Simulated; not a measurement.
Sn4+, 46 electrons, occupied as [Kr] 4d10.

Method: scalar-relativistic Kohn-Sham, SCAN, spin-unpolarised, spherical densities, finite nucleus; meta-GGA in the generalised Kohn-Sham scheme; Fermi nuclear charge, rms radius 4.6519 fm; computed with a radial shooting solver on a logarithmic mesh with Libxc functionals.

Energy parts (hartree):
total: -6174.89972
kinetic: 6447.17700
electron-nucleus: -14859.20241
Hartree: 2401.83894
exchange-correlation: -164.71325

Orbitals (lengths in bohr, moments of r in powers of bohr; r(90%) holds 90 % of the orbital's charge):
| orbital | occ. | eigenvalue (hartree) | r(90%) | <r> | <1/r> |
|---|---|---|---|---|---|
| 1s | 2 | -1069.762 | 0.0522 | 0.02906 | 53.08 |
| 2s | 2 | -163.4299 | 0.194 | 0.1254 | 12.13 |
| 2p | 6 | -146.7375 | 0.178 | 0.1096 | 11.65 |
| 3s | 2 | -33.04811 | 0.498 | 0.3385 | 4.316 |
| 3p | 6 | -27.54456 | 0.506 | 0.3372 | 4.102 |
| 3d | 10 | -19.10645 | 0.495 | 0.3146 | 3.864 |
| 4s | 2 | -6.61534 | 1.19 | 0.8199 | 1.686 |
| 4p | 6 | -4.94480 | 1.30 | 0.8845 | 1.535 |
| 4d | 10 | -2.50612 | 1.64 | 1.066 | 1.242 |

The highest occupied level is 4d at -68.195 eV. Summed over all electrons, <r^2> = 22.55 bohr^2, which gives a Langevin (diamagnetic) susceptibility term of -17.9 x 10^-6 cm^3/mol. The density falls to 0.001 e/bohr^3 at r = 2.75 bohr.

Empty levels of this run are not shown, since the potential may be unsettled where no density lies.

Run time: the calculation behind this took 0.11 s of wall time on one thread (processor not recorded).
